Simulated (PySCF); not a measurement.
This PySCF input asks for the NMR shieldings of `N([P@@]1(=S)[C@H](C)[C@H]1[SiH3])(C)C`, C5H14NPSSi; the geometry comes from GFN2-xTB.

```python
import basis_set_exchange as bse
import numpy as np
from pyscf import gto, dft
from pyscf.prop import nmr

atoms = """
C    -2.288797   -1.781173   -0.452952
C    -1.286641   -0.828745    0.142676
C    -1.285947    0.643699   -0.372725
Si   -1.313362    2.033676    0.901241
P     0.176383   -0.330461   -0.812810
S     0.668055   -0.931923   -2.601307
N     1.375473    0.044742    0.337516
C     2.195580    1.178794   -0.056753
C     2.174507   -1.113914    0.704078
H    -2.214899   -1.769593   -1.540815
H    -2.107650   -2.798779   -0.109721
H    -3.302914   -1.497125   -0.170358
H    -1.156290   -0.919217    1.216216
H    -1.944119    0.785371   -1.227126
H    -2.689106    2.108790    1.398694
H    -0.400063    1.727279    1.999152
H    -0.931186    3.280447    0.235540
H     2.789552    1.496753    0.801536
H     1.541602    1.996293   -0.362331
H     2.872327    0.939850   -0.885786
H     2.773824   -0.863497    1.580745
H     2.844839   -1.436166   -0.101491
H     1.504079   -1.938117    0.951089
"""
names = dict.fromkeys(["C", "Si", "P", "S", "N", "H"], "pcSseg-1")
basis = {el: gto.basis.parse(bse.get_basis(n, elements=[el], fmt="nwchem")) for el, n in names.items()}
mol = gto.M(atom=atoms, basis=basis, charge=0, verbose=0)
mf = dft.RKS(mol, xc="PBE0")
mf.grids.level = 2
mf.grids.alignment = dft.numint.BLKSIZE   # the property module wants whole blocks of grid points
mf.conv_tol = 1e-9
mf.kernel()

calc = nmr.RKS(mf)   # GIAO
C = mf.mo_coeff
Co = C[:, mf.mo_occ > 0]
resp = mf.gen_response(singlet=True, hermi=2)
def vind(x):   # induced exchange potential for any number of trial vectors
    d = np.einsum("pi,xij,qj->xpq", C, 2 * x.reshape(-1, C.shape[1], Co.shape[1]), Co, optimize=True)
    return np.einsum("xpq,pi,qj->xij", resp(d - d.transpose(0, 2, 1)), C, Co, optimize=True).ravel()
mo1, _ = nmr.rhf.solve_mo1(calc, with_cphf=vind)
sigma = calc.kernel(mo1)
for i, s in enumerate(sigma):   # ppm
    w = np.linalg.eigvalsh((s + s.T) / 2)
    print("%2d %-2s iso %8.1f  s11 %8.1f  s22 %8.1f  s33 %8.1f" % (i, mol.atom_pure_symbol(i), w.mean(), *w))
```

**Question.** Give the expected output.

**Answer.** 
```
 0 C  iso    170.7  s11    156.5  s22    166.5  s33    189.3
 1 C  iso    154.2  s11    126.0  s22    154.9  s33    181.6
 2 C  iso    162.3  s11    134.9  s22    161.0  s33    191.1
 3 Si iso    420.8  s11    384.9  s22    412.8  s33    464.6
 4 P  iso    332.0  s11    147.5  s22    236.6  s33    611.8
 5 S  iso    829.8  s11    639.3  s22    757.4  s33   1092.7
 6 N  iso    199.0  s11    157.7  s22    188.6  s33    250.6
 7 C  iso    144.3  s11    120.5  s22    129.3  s33    183.2
 8 C  iso    144.6  s11    120.5  s22    128.7  s33    184.5
 9 H  iso     30.4  s11     24.8  s22     31.0  s33     35.4
10 H  iso     30.2  s11     25.0  s22     27.3  s33     38.3
11 H  iso     30.3  s11     24.9  s22     28.1  s33     38.1
12 H  iso     30.2  s11     24.9  s22     29.9  s33     35.7
13 H  iso     31.4  s11     26.1  s22     30.0  s33     38.2
14 H  iso     27.6  s11     23.5  s22     25.4  s33     33.8
15 H  iso     27.9  s11     23.8  s22     28.2  s33     31.9
16 H  iso     27.5  s11     23.7  s22     25.4  s33     33.4
17 H  iso     29.3  s11     25.3  s22     25.9  s33     36.7
18 H  iso     29.2  s11     24.0  s22     28.8  s33     34.8
19 H  iso     29.0  s11     24.3  s22     27.6  s33     35.2
20 H  iso     29.3  s11     24.8  s22     26.2  s33     36.9
21 H  iso     29.1  s11     24.4  s22     27.6  s33     35.2
22 H  iso     29.1  s11     23.7  s22     28.2  s33     35.3
```

These numbers come from an equivalent density-fitted implementation of the same equations, which agrees with the script to about 0.01 ppm for H and up to a few tenths of a ppm for heavy atoms, so last digits may differ.

**Question.** Turn these shieldings into chemical shifts. References, each an isolated molecule treated in the same way: TMS for ¹³C (σref 186.93) and ²⁹Si (σref 349.16) and ¹H (σref 31.72); ³¹P (σref 318.38) vs H3PO4; CS2 for ³³S (σref 503.73); ¹⁵N (σref 267.73) vs NH3.

**Answer.** Averaging equivalent atoms: C 7/8: 42.5; C 1: 32.7; C 2: 24.6; C 0: 16.2; Si 3: -71.6; P 4: -13.6; S 5: -326; N 6: 68.8; H 14/15/16: 4.06; H 17/18/19/20/21/22: 2.55; H 12: 1.55; H 9/10/11: 1.41; H 13: 0.28 ppm. Experimental scales use liquid or dissolved standards, which lie at an offset from isolated NH3 (liquid NH3: subtract about 20 ppm) and H3PO4.

Size and cost of the density-fitted run: 244 basis functions, about 100 core-seconds.
